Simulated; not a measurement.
Charge is removed step by step from the 6p3/2 level of Sg, starting from [Hg] 5f14 6p(1/2: 2, 3/2: 4) 6d4 7s2. Method: Dirac Kohn-Sham, PBE, spin-unpolarised, spherical densities, point nucleus; open shells fill j = l - 1/2 first; computed with a radial shooting solver on a logarithmic mesh with Libxc functionals.

removed (e)	E - E(0) (eV)	eigenvalue (eV)	E minus straight line (eV)
0	0.000	-34.070	0.000
0.1	3.456	-35.052	-0.474
0.2	7.011	-36.060	-0.848
0.3	10.669	-37.091	-1.120
0.4	14.430	-38.143	-1.288
0.5	18.298	-39.216	-1.350
0.6	22.274	-40.308	-1.304
0.7	26.360	-41.418	-1.147
0.8	30.558	-42.544	-0.879
0.9	34.869	-43.686	-0.497
1	39.296	-44.844	0.000

Removing the whole electron costs 39.296 eV by Delta-SCF, against 34.070 eV from minus the eigenvalue at the starting occupation. Slater's transition state (half an electron removed) gives 39.216 eV. Integrating minus the eigenvalue over the occupation (Janak's theorem) gives 39.296 eV. The mean slope of the eigenvalue, de/dn, is 10.8 eV per electron.

Timing: 11 timed runs behind this took 0.22 to 0.25 s of wall time each (median 0.24 s), on one thread (processor not recorded).
